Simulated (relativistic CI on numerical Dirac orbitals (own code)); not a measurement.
Radial Dirac CI calculation of Re+.

Command:

```sh
python run_levels.py task.json out
```

Input:

```
atom Re  Z=75  charge=1  electrons=74
nucleus A=187  rms_radius_fm=5.3698
hamiltonian dirac-coulomb  breit=on  qed=on  c_scale=1
orbitals kli  potential=per-configuration
slater_scale 1
correlation none
mixing on
grid step=0.0125 r_max=389.1
scf mixing=0.4 start=green max_iterations=150 tolerance=1e-10 node_fill=0.05
configurations
  [Xe] 4f14 5d5 6s
  [Xe] 4f14 5d6
end
```

Output:

```
SCF 1: [Xe] 4f14 5d5 6s
 iter      energy (Ha)   residual   last orbital (Ha)
    1    -16677.962526   3.12e+00     -0.99854
    2    -16706.003306   6.27e-01     -0.61128
    3    -16707.022947   2.71e-01     -0.55080
    4    -16707.131374   2.21e-01     -0.57058
    5    -16707.240331   9.45e-02     -0.62207
    6    -16707.268137   3.19e-03     -0.63721
    7    -16707.268145   2.02e-03     -0.63923
    8    -16707.268104   1.59e-03     -0.64035
    9    -16707.267876   5.57e-05     -0.64034
   10    -16707.267864   4.56e-05     -0.64039
   11    -16707.267867   2.99e-06     -0.64040
   12    -16707.267868   1.96e-07     -0.64040
   13    -16707.267868   9.10e-08     -0.64040
   14    -16707.267868   6.41e-09     -0.64040
   15    -16707.267868   4.82e-09     -0.64040
   16    -16707.267868   8.37e-10     -0.64040
   17    -16707.267868   2.11e-10     -0.64040
   18    -16707.267868   3.69e-12     -0.64040
SCF 2: [Xe] 4f14 5d6
 iter      energy (Ha)   residual   last orbital (Ha)
    1    -16676.425265   3.17e+00     -1.81336
    2    -16705.979221   6.24e-01     -0.68401
    3    -16707.011444   2.73e-01     -0.53545
    4    -16707.244841   1.17e-01     -0.56851
    5    -16707.253585   2.74e-02     -0.54599
    6    -16707.259804   1.55e-02     -0.56015
    7    -16707.259446   8.43e-03     -0.55728
    8    -16707.258204   2.77e-03     -0.55415
    9    -16707.258563   7.16e-05     -0.55474
   10    -16707.258567   1.82e-05     -0.55476
   11    -16707.258569   5.79e-07     -0.55477
   12    -16707.258569   1.02e-07     -0.55477
   13    -16707.258569   9.96e-10     -0.55477
   14    -16707.258569   8.66e-10     -0.55477
   15    -16707.258569   1.26e-10     -0.55477
   16    -16707.258569   6.89e-11     -0.55477
orbital energies (Ha): 4f5/2 -2.1044  4f7/2 -2.0126  5s -3.5720  5p1/2 -2.4677  5p3/2 -2.0697  5d3/2 -0.6698  5d5/2 -0.6365  6s -0.6404
configuration averages (Ha): Dirac-Coulomb, Breit, QED
  5d5 6s                      -16707.267868   18.011631   12.255061
  5d6                         -16707.258569   18.010904   12.254134
levels: no., configuration, term, J, E (cm-1), weight
   1 5d5 6s                 7S   3                0.0  0.97
   2 5d6                    5D   4            21586.1  0.64
   3 5d6                    5D   3            21925.6  0.40
   4 5d5 6s                 5D   2            22234.7  0.36
   5 5d5 6s                 5D   1            23617.2  0.44
   6 5d6                    5D   0            24313.0  0.49
   7 5d5 6s                 5G   2            24844.1  0.86
   8 5d5 6s                 5G   3            25333.7  0.87
   9 5d5 6s                 5G   4            25766.9  0.93
  10 5d5 6s                 5G   6            25858.0  0.95
  11 5d5 6s                 5G   5            25999.5  0.96
  12 5d5 6s                 5S   2            26267.2  0.73
  13 5d5 6s                 5P   3            28714.9  0.57
  14 5d5 6s                 5P   1            29775.0  0.88
lowest total energy -16677.220285 Ha
end: converged
```

Against the reference input this run has: SCF tolerance 1e-10, end of the grid at 389.1 bohr. The reference run ends at -16677.220285 Ha with Breit and QED terms. The change (SCF tolerance 1e-10, end of the grid at 389.1 bohr) leaves the energy and the levels as they were.

With so few configurations and no correlation, terms lie too far apart (by 10 to 50 % or more near neutrality), their order can be wrong, and levels of other configurations are missing. Terms and fine structure of an open d or f shell near neutrality can be off by tens of per cent either way.

Run time about 0.32 s of CPU on one thread of Neoverse-V1 (shared host).
